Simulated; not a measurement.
Nb3O5. The state is a doublet with charge 0. Geometry relaxed at PBE0-D4/def2-SVP.

```xyz
8

Nb   -1.1066   -0.9130   -0.6626
Nb    0.4214    1.4631   -0.7175
Nb    1.7654   -0.6917    0.3292
O     0.0012    2.4913    0.5545
O     1.7268   -0.2130    1.9430
O     0.4253   -1.9725   -0.1863
O    -0.9542    0.5993   -1.8159
O    -2.2794   -0.7635    0.5557
```

In the def2 sets Nb takes a core potential; there is no spin–orbit coupling. The structure comes from a short search, and lower isomers may exist.

Task: Estimate the harmonic wavenumbers at UKS PBE0-D4/def2-SVP (unscaled). Is this a minimum?

Result: 63, 97, 119, 142, 150, 172, 179, 208, 263, 276, 289, 528, 626, 647, 692, 1019, 1030, 1047 cm⁻¹. Yes, no mode is imaginary beyond noise. Zero-point energy 45.1 kJ/mol. Hardware: 2 threads of AMD EPYC 7R13 on a shared host. Wall time 9.1 min, peak host memory 0.92 GiB.
